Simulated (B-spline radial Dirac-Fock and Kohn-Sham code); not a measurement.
X-ray emission lines of Th⁵⁹⁺

System: Th⁵⁹⁺ in the configuration 1s2 2s2 2p6 3s2 3p6 3d10 4s2 4p1.

The computed values come from a radial atomic solver: ΔSCF Dirac-Fock with Breit, self-energy and vacuum polarisation, finite nucleus, configuration average. A line energy is the difference of two single-hole energies; the list is a selection of electric-dipole transitions between resolved j subshells. Correlation and solid-state effects are left out.

```
 line  energy (keV)  wavelength (Å)
 K-M3       105.885         0.11709
 K-M2       105.061         0.11801
 K-L3        93.417         0.13272
 K-L2        90.008         0.13775
L2-N1        19.075         0.65000
L1-M3        16.647         0.74479
L2-M4        16.389         0.75649
L1-M2        15.823         0.78359
L3-N1        15.666         0.79144
L2-M1        14.713         0.84270
L3-M5        13.150         0.94287
L3-M4        12.981         0.95515
L3-M1        11.304          1.0968
```
